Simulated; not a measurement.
Q: All-electron atom: Fm in [Rn] 5f12 7s2 (the NIST ground configuration). Method: Dirac Kohn-Sham, PBE, spin-unpolarised, spherical densities, finite nucleus; open shells fill j = l - 1/2 first; Fermi nuclear charge, rms radius 5.89 fm (estimated from 0.836 A^(1/3) + 0.57 fm); computed with a radial shooting solver on a logarithmic mesh with Libxc functionals. Some entries of the table are withheld. Estimate them.

orbital,occ.,eigenvalue (eV),<r> (bohr),<1/r> (bohr^-1)
1s1/2,2,-142136.5,0.01201,143.4
2s1/2,2,-27425.27,(1),37.02
2p1/2,2,-26565.35,(2),37.10
2p3/2,4,-20719.18,(3),25.12
3s1/2,2,-7100.425,0.1294,13.32
3p1/2,2,-6697.409,0.1208,13.26
3p3/2,4,-5321.246,0.1412,10.07
3d3/2,4,-4685.764,0.1211,9.977
3d5/2,6,-4421.320,0.1270,9.396
4s1/2,2,-1891.700,0.2792,5.717
4p1/2,2,-1703.351,0.2760,5.613
4p3/2,4,-1329.794,0.3147,4.524
4d3/2,4,-1032.073,0.3084,4.352
4d5/2,6,-965.7434,0.3195,4.147
4f5/2,6,-573.4275,0.3022,3.908
4f7/2,8,-555.0057,0.3075,3.832
5s1/2,2,-433.1481,0.5676,2.595
5p1/2,2,-355.1689,0.5844,2.485
5p3/2,4,-258.5121,0.6659,2.066
5d3/2,4,-144.2707,0.7282,(4)
5d5/2,6,-129.9822,0.7562,(5)
6s1/2,2,-59.3634,1.257,1.074
6p1/2,2,-36.2666,1.404,0.9495
6p3/2,4,-21.6955,1.698,0.7608
5f5/2,6,-5.8597,1.105,1.227
7s1/2,2,-4.0525,3.857,0.3246
5f7/2,6,-3.9091,1.156,1.182

A: 
(1) 2s1/2 <r> (bohr): 0.04948
(2) 2p1/2 <r> (bohr): 0.03950
(3) 2p3/2 <r> (bohr): 0.05089
(4) 5d3/2 <1/r> (bohr^-1): 1.847
(5) 5d5/2 <1/r> (bohr^-1): 1.764

Cost: the run behind this took 0.17 s (wall time) on one thread (processor not recorded).
